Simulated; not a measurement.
Two isomers of C2H4BNO: A = `BC(=O)N=C`, B = `NB1CC1=O`.

Gas-phase electronic energies from the program, PBE0-D4/def2-TZVP geometries. CCSD(T)/CBS is the MP2 limit (def2-TZVPP, def2-QZVPP) plus CCSD(T) − MP2 in def2-TZVPP, frozen cores. Functionals use def2-TZVPP. B3LYP here is the variant with VWN-RPA as its local correlation; programs differ in this. Each species was taken in one conformer, which may not be the lowest. Close contacts that the SMILES don't draw, and that count in the energies: O···B 1.66 Å in `BC(=O)N=C`.

A:

```xyz
9

B     0.096    1.426    1.145
C    -0.014    0.460   -0.042
O    -0.923    1.325   -0.158
N     0.330   -0.470   -0.894
C     0.084   -1.692   -1.045
H    -0.419    1.093    2.172
H     0.874    2.328    1.068
H    -0.610   -2.234   -0.401
H     0.580   -2.235   -1.846
```

B:

Z-matrix (Å, degrees):
```
C
B 1 1.566
C 1 1.515 2 59.9
H 1 1.090 2 126.2 3 -106.9
H 1 1.094 2 114.8 3 103.9
N 2 1.372 1 146.1 3 177.6
O 3 1.197 1 139.3 2 -172.6
H 6 1.008 2 122.9 1 -1.6
H 6 1.006 2 122.9 1 178.4
```

(1) Which isomer does CCSD(T)/CBS put lower? Give the gap. (An estimate is asked.)

(2) Give E(B) − E(A) in kcal/mol with LDA (SPW92), CCSD(T)/def2-TZVPP, CCSD/def2-TZVPP, ωB97M-V, B3LYP-D4, CCSD(T)/def2-SVP, B3LYP. (Estimate.)

(3) Does the order hold for the free energy at 298.15 K (harmonic terms from PBE0-D4)? (An estimate is asked.)

Largest T1 diagnostic: 0.018.

Results:

(1) The program gave: B, by 22.2 kcal/mol.

(2) Computed: LDA (SPW92) -22.7, CCSD(T)/def2-TZVPP -20.6, CCSD/def2-TZVPP -21.9, ωB97M-V -22.3, B3LYP-D4 -19.8, CCSD(T)/def2-SVP -19.1, B3LYP -19.9. None reverses the order clearly.

(3) Computed: Yes: G(B) − G(A) = -21.8 kcal/mol, for one conformer each.

From PBE to PBE0 (25 % exact exchange), in def2-TZVPP and without D4, E(B) − E(A) moves by −2.8 kcal/mol. Leaving LDA and LC-ωPBE aside and taking each functional with its dispersion term where it has one, the values, not all of them listed here, spread over 6.6 kcal/mol, from PBE-QIDH to BLYP-D4. LDA lies −2.6 kcal/mol from PBE without D4.

Wall times of runs on species here (9 atoms): BLYP-D4/def2-TZVPP single point (2 runs), 1.9 to 2.4 s each; PBE0-D4/def2-TZVPP single point (2 runs), 2.6 to 2.9 s each; CCSD(T)/def2-SVP single point (2 runs), 4.1 to 4.7 s each; wB97M-V/def2-TZVPP single point (2 runs), 11 to 12 s each; PBE0-D4/def2-TZVP relaxation (2 runs), 40 to 45 s each; PBE0-D4/def2-TZVP vibrational analysis (2 runs), 1.9 to 2 min each. They ran on 2 threads of Arm Neoverse V2. The hosts were shared, so the times are rough. The program was a development build.
